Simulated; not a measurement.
PBE against B3LYP (VWN5) for GeH3O4 (SMILES [O][Ge]([OH])([OH])[OH]), multiplicity 2. Each level is taken at its own relaxed geometries (where no basis is named, def2-TZVP; DFT functionals carry a dispersion term only where D3 is named).

The structure compared is the lowest at B3LYP (VWN5) among those that both levels reach and that pass the checks made (modes over 15 cm⁻¹, clear bonding, no singlet with degenerate open orbitals and, where defined, T1 under 0.022 for singlets or 0.03 for open shells and <S²> within 0.1 of the pure value). Its geometry at B3LYP (VWN5):

```xyz
8

O     -1.7312     0.9083     0.5654
Ge    -0.1822     0.1067     0.1380
O     -0.5465    -0.7392    -1.3728
O      1.2003     1.1541    -0.1718
O      0.2484    -0.8896     1.5228
H     -1.3726    -1.2363    -1.3427
H      1.1897     1.5524    -1.0496
H      1.1942    -0.8563     1.7107
```
Charge 0, spin multiplicity 2.

```
quantity                                                                                                            PBE  B3LYP (VWN5)  PBE − B3LYP (VWN5)
----------------------------------------------------------------------------------------------------------------  -----  ------------  ------------------
[O][Ge]([OH])([OH])[OH] (C1) [another conformation or arrangement] above [O][Ge]([OH])([OH])[OH] (C1) (kcal/mol)    0.7           0.9                -0.2
mean O–Ge bond (Å)                                                                                                1.784         1.772              +0.012
mean O–H bond (Å)                                                                                                 0.974         0.964              +0.009
highest mode (cm⁻¹)                                                                                                3721          3825                -103
harmonic zero-point energy (kcal/mol)                                                                             26.00         26.90               -0.90
```

Energy differences are electronic, without zero-point terms. The ab initio and DFT runs are unrestricted. Only some starts were tried; other isomers or loose complexes may lie lower. Modes are matched by rank, not by symmetry. 

B3LYP (VWN5) is itself an approximate functional, so these are differences between two approximations. Differences are taken before rounding.
Like structures have the same bonds, angles within 12° and torsions within 30°; open shells and d-metal species must also agree within 0.045 Å and 12 % in the top mode, and such a diatomic may not be both longer by over 0.015 Å and stiffer by over 3 % at one level, to screen out the grossest mismatches of electronic state.
Bonds are judged by distance (1.2 times the sum of covalent radii, 1.32 for bridging hydrogen, 1.5 where pieces are held stiffly; atoms across a flat four-ring of two O, N, S or halogen bridges, and doubly bridged s-block atoms, are not joined).
